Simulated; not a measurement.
Al11Sb10F3. The state is a singlet with charge 0. Geometry r2SCAN-D4/def2-SVP, basis def2-TZVP.

```xyz
24

Al   -0.147    3.046    3.497
Al    1.923    1.320    2.913
Al   -1.030   -1.406    2.479
Al   -0.668    1.754    0.935
Al    0.260   -0.031   -0.974
Al   -1.677    1.731   -1.869
Al    2.067   -0.175   -3.087
Al    2.466   -1.770   -1.185
Al   -0.004   -3.078    0.241
Al   -0.040   -2.202   -2.785
Al   -0.497    0.790   -4.268
F     3.534    1.239    3.386
F    -0.490   -2.086    3.931
F    -1.958    2.493   -0.232
Sb    1.248    3.539    1.385
Sb    0.149    1.017    5.018
Sb   -2.114    0.998    3.088
Sb    1.517   -0.906    1.262
Sb   -2.458   -2.976    0.926
Sb    0.979    2.225   -2.394
Sb   -2.265   -1.200   -1.533
Sb   -3.040    1.176   -3.935
Sb    0.837   -1.320   -5.151
Sb    1.407   -4.176   -1.648
```

```csv
run,HOMO (eV),LUMO (eV)
A,-4.96,-4.03
B,-4.81,-3.96
C,-5.39,-3.59
D,-4.57,-3.77
```

In the def2 sets Sb takes a core potential; there is no spin–orbit coupling. Single mean-field runs in def2-TZVP are fitted with def2-universal-jkfit. Another isomer (singlet) lies 0.68 eV lower at PBE0-D4/def2-TZVP; other spin states weren't run for this one.

Question: The runs used BLYP, PBE, PBE0, r2SCAN. Estimate which is which.

Answer: A r2SCAN (0 % exact exchange); B PBE (0 % exact exchange); C PBE0 (25 % exact exchange); D BLYP (0 % exact exchange). Exact exchange lowers occupied and raises empty levels; among semilocal functionals meta-GGAs tend to open the gap a little, and such runs are hard to tell apart. The gap grows from 0.80 eV (BLYP) to 1.80 eV (PBE0). The restricted singlet is unstable towards broken spin symmetry in Hartree–Fock (as tested in another run); at r2SCAN-D4/def2-TZVP, PBE-D4/def2-TZVP, PBE0-D4/def2-TZVP, BLYP-D4/def2-TZVP this wasn't settled.

Wall-clock times with 24 atoms in the input: BLYP-D4/def2-TZVP single point, 7.5 s; PBE0-D4/def2-TZVP single point, 8 s; PBE-D4/def2-TZVP single point, 9 s; r2SCAN-D4/def2-TZVP single point, 9.5 s. They ran on one NVIDIA H100 GPU, with 4 threads of AMD EPYC 7R13. Launch command: `dft run in.yaml --threads 4 --pin off --events-out ev --progress --plain --max-ram 46080MiB --backend cuda --devices 0, --max-vram 37GiB`. This isn't a like-for-like benchmark. The hosts and some GPUs were shared, and the program was a development build.
